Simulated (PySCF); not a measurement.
**[Pr(NCS)4]− at several levels of theory**

Computed with PySCF 2.14.0 (density fitting, no spin-orbit coupling) at the geometry relaxed with PBE0:

```xyz
13
[Pr(NCS)4]− (singlet in the valence; each metal's 4f electrons, 2 of them, lie in its core potential, out of spins and levels)
Pr    0.0000    0.0000    0.0000
N     1.3583    1.3583    1.3583
C     2.0479    2.0479    2.0479
S     2.9701    2.9701    2.9701
N    -1.3583   -1.3583    1.3583
C    -2.0479   -2.0479    2.0479
S    -2.9701   -2.9701    2.9701
N     1.3583   -1.3583   -1.3583
C     2.0479   -2.0479   -2.0479
S     2.9701   -2.9701   -2.9701
N    -1.3583    1.3583   -1.3583
C    -2.0479    2.0479   -2.0479
S    -2.9701    2.9701   -2.9701
```

```
level                                                          basis    state  HOMO (eV)  gap (eV)  charge on Pr1 (e)  population of f-type functions on Pr1 (polarisation alone where 4f lies in the core)  dipole about the centre of mass (D)  largest force component (eV/Å)
 PBE0  Pr lcecp-1-SVP with ECP48, N def2-SVP, C def2-SVP, S def2-SVP  singlet      -4.13      5.49               1.38                                                                                  0.07                                 0.00                            0.01
```

In the lcecp rows the 4f levels are missing from HOMO and gap, and the state counts the valence alone.

Charges are Mulliken's, which hang on the basis. The relaxation used the grid (50, 194), these runs (75, 302) or, all-electron (x2c bases, spin-free X2C Hamiltonian), (99, 590).

A further run in the first row's basis gives HOMO (eV) -2.66, gap (eV) 3.65, charge on Pr1 (e) 1.09, population of f-type functions on Pr1 (polarisation alone where 4f lies in the core) 0.07, dipole about the centre of mass (D) 0.00, largest force component (eV/Å) 0.81. Which level was it?
A. BLYP
B. TPSS

A. The others give HOMO -3.07 eV (TPSS).

In the first row's basis the gap widens with exact exchange: 3.7 to 3.9 eV for BLYP, TPSS (none); 5.5 eV for PBE0 (a fixed share).

An lcecp potential fixes the number of 4f electrons, so in runs with it no electron can move into or out of that shell.

Time and hardware: 3 timed runs behind this (inputs of 13 atoms) took 51 s to 3.1 min of wall time each, on 4 threads of Intel Xeon at 2.5 GHz (Skylake/Cascade Lake). The hosts were shared with other jobs.
